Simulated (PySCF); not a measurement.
Ga(F)2(OH)(OH2) (F₂GaH₃O₂), SMILES O.[F][Ga]([OH])[F] (of its parts, which are bonded in the computed structure), neutral, multiplicity 1.

The structure is a stationary point at PBE-D3(BJ)/def2-SVP. The structure was generated by enumeration; whether it is a known compound was not checked. The values are those of a single conformer.

The numbers are results of PBE-D3(BJ)/def2-SVP in PySCF, not measurements.

Frequencies are harmonic and unscaled.

Computed vibrational spectrum:
| mode | ν (cm⁻¹) | IR (km/mol) | moving atoms (share of kinetic energy) |
|---|---|---|---|
| 1 | 40 | 1.2 | O 49 %, F 21 %, H 21 %, Ga 9 % |
| 2 | 114 | 11.1 | O 45 %, F 40 %, H 9 % |
| 3 | 161 | 18.7 | O 38 %, F 37 %, Ga 13 %, H 12 % |
| 4 | 171 | 26.0 | F 68 %, Ga 16 %, O 10 % |
| 5 | 211 | 91.8 | F 37 %, O 32 %, Ga 27 % |
| 6 | 229 | 27.6 | H 88 % |
| 7 | 339 | 45.6 | O 60 %, H 25 %, Ga 14 % |
| 8 | 351 | 62.4 | H 74 %, O 19 % |
| 9 | 597 | 228.7 | H 76 %, O 16 %, F 8 % |
| 10 | 617 | 9.6 | F 61 %, O 36 % |
| 11 | 675 | 115.8 | O 42 %, H 29 %, F 17 %, Ga 12 % |
| 12 | 707 | 68.4 | F 62 %, Ga 26 %, H 11 % |
| 13 | 720 | 122.6 | H 53 %, O 16 %, Ga 16 %, F 15 % |
| 14 | 817 | 81.7 | H 90 % |
| 15 | 1556 | 69.7 | H 93 % |
| 16 | 3548 | 70.8 | H 96 % |
| 17 | 3685 | 140.0 | H 93 % |
| 18 | 3748 | 52.9 | H 94 % |
